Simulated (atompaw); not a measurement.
**An all-electron radial function and its pseudo partner (Cf (Z = 98))**

Columns: radius, all-electron u(r) and pseudo u(r) of the 6p shell (level -27.27 eV) of californium in the configuration [Xe] 4f14 5d10 5f9 6s2 6p6 6d1 7s2 7p0; LDA (PW92), scalar-relativistic, PAW (atompaw) scheme, atompaw 4.2.0.5.

```json
{"r (bohr)": "0.115", "all-electron": "-0.2151", "pseudo": "0.0062"}
{"r (bohr)": "0.231", "all-electron": "0.3279", "pseudo": "0.0250"}
{"r (bohr)": "0.346", "all-electron": "0.0323", "pseudo": "0.0556"}
{"r (bohr)": "0.462", "all-electron": "-0.3999", "pseudo": "0.0978"}
{"r (bohr)": "0.577", "all-electron": "-0.4749", "pseudo": "0.1500"}
{"r (bohr)": "0.692", "all-electron": "-0.2631", "pseudo": "0.2109"}
{"r (bohr)": "0.808", "all-electron": "0.0625", "pseudo": "0.2793"}
{"r (bohr)": "0.923", "all-electron": "0.3745", "pseudo": "0.3517"}
{"r (bohr)": "1.038", "all-electron": "0.6211", "pseudo": "0.4257"}
{"r (bohr)": "1.154", "all-electron": "0.7904", "pseudo": "0.4987"}
{"r (bohr)": "1.269", "all-electron": "0.8866", "pseudo": "0.5656"}
{"r (bohr)": "1.385", "all-electron": "0.9256", "pseudo": "0.6239"}
{"r (bohr)": "1.500", "all-electron": "0.9218", "pseudo": "0.6688"}
{"r (bohr)": "1.615", "all-electron": "0.8889", "pseudo": "0.6975"}
{"r (bohr)": "1.731", "all-electron": "0.8369", "pseudo": "0.7077"}
{"r (bohr)": "1.846", "all-electron": "0.7746", "pseudo": "0.6982"}
{"r (bohr)": "1.962", "all-electron": "0.7068", "pseudo": "0.6694"}
{"r (bohr)": "2.077", "all-electron": "0.6386", "pseudo": "0.6248"}
{"r (bohr)": "2.192", "all-electron": "0.5722", "pseudo": "0.5692"}
{"r (bohr)": "2.308", "all-electron": "0.5087", "pseudo": "0.5085"}
{"r (bohr)": "2.423", "all-electron": "0.4502", "pseudo": "0.4502"}
{"r (bohr)": "2.538", "all-electron": "0.3966", "pseudo": "0.3966"}
{"r (bohr)": "2.654", "all-electron": "0.3477", "pseudo": "0.3477"}
{"r (bohr)": "2.769", "all-electron": "0.3042", "pseudo": "0.3042"}
{"r (bohr)": "2.885", "all-electron": "0.2650", "pseudo": "0.2650"}
{"r (bohr)": "3.000", "all-electron": "0.2307", "pseudo": "0.2307"}
```

Problem. How many radial nodes do the two functions have?

Solution. The all-electron 6p function has n − l − 1 = 4 (the table is too coarse to show those close to the nucleus); the pseudo-wave has 0, since the states of the same l below it are removed with the core.

Problem. At about which radius was the pseudo-wave matched?

Solution. 2.40 bohr, where the columns begin to agree (steps of 0.12 bohr).

Problem. Is the pseudo-wave norm-conserving?

Solution. No, it belongs to a PAW set: the norm inside the radius is not constrained, and the difference is carried by the augmentation charge.

Timing: the atompaw run behind this needed 18 s on one thread (processor not recorded).
